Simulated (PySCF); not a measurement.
Structure problem from calculated spectra and properties.

Elements present: Ga, H and N. Monoisotopic mass: 116.9817 u.

| Property | Result |
| --- | --- |
| Dipole | 1.40 D [PBE0/def2-SVPD] |
| Polarisability | 53.2 au [PBE0/def2-SVPD] |
| XPS | N1s 404.0 (×3) eV [ΔSCF SCAN, pcX-2 on the ionised atom, pcseg-1 elsewhere, spin-free X2C] |
| UV, strongest line | among the 15 lowest singlet transitions: S3 at 6.41 eV (193 nm, f = 0.180) [TDDFT PBE0/def2-SVPD] |
| Rotational structure | rotational constants A, B, C: 5.732, 5.675, 2.858 GHz [PBE0-D3(BJ)/def2-SVP] |
| Couplings | largest of the computed one-bond spin–spin couplings (means over like bonds): 15N–1H -74.8 (×6) Hz [PBE/pcJ-1 (pcSseg-1 on Ga)] |
| 1H NMR | chemical shifts (computed TMS as zero) by class: 0.11 (6 H) ppm [GIAO B3LYP/pcSseg-1 (pcSseg-2 on Ga)] |

Gas-phase values; electronic properties from PySCF, density fitting. Levels stand in brackets. Geometry: PBE0-D3(BJ)/def2-SVP; no solvent, vibrations or thermal averaging. Relativistic effects, spin–orbit coupling among them, are left out (core-ionisation runs apart) although an element past zinc is present. NMR classes are plain means over equivalent atoms (diastereotopic ones count apart unless rotation or inversion swaps them), as if these changed places fast.

**Question.** Which formula fits the mass and the elements?

**Answer.** GaH6N3 (calculated 116.9817). No other formula that holds each of these elements comes within 0.0003 u with a fitting electron parity and a possible valence count.

**Question.** Give a SMILES that accounts for the data.

**Answer.** All hydrogens form one class (0.11 ppm): hydrogen on nitrogen. The couplings run between: -74.8 Hz, nitrogen bonded to Ga and 2 H and its hydrogen (with 5 like pairs). The core levels belong to: N1s 404.0 eV, nitrogen bonded to Ga and 2 H. No core level of Ga was computed. By its constants the optimised geometry is a nearly oblate symmetric top. Structure: Ga(NH2)3, `[NH2][Ga]([NH2])[NH2]`. The assignments are read from this structure; whether some other isomer fits the data as well wasn't checked.

Timing: 5 timed runs behind this (inputs of 10 atoms) needed 11 to 94 s of wall time each (median 51 s), on one thread of Intel Xeon at 2.5 GHz. For example: B3LYP/pcSseg-1 Ga:pcSseg-2 NMR shielding, 26 s; PBE/pcJ-1 Ga:pcSseg-1 indirect spin-spin coupling, 51 s; TDDFT PBE0/def2-SVPD, 52 s; PBE0-D3(BJ)/def2-SVP geometry optimisation, 94 s. The times give a sense of scale, and aren't a controlled comparison. The hosts were shared, so the times are rough.
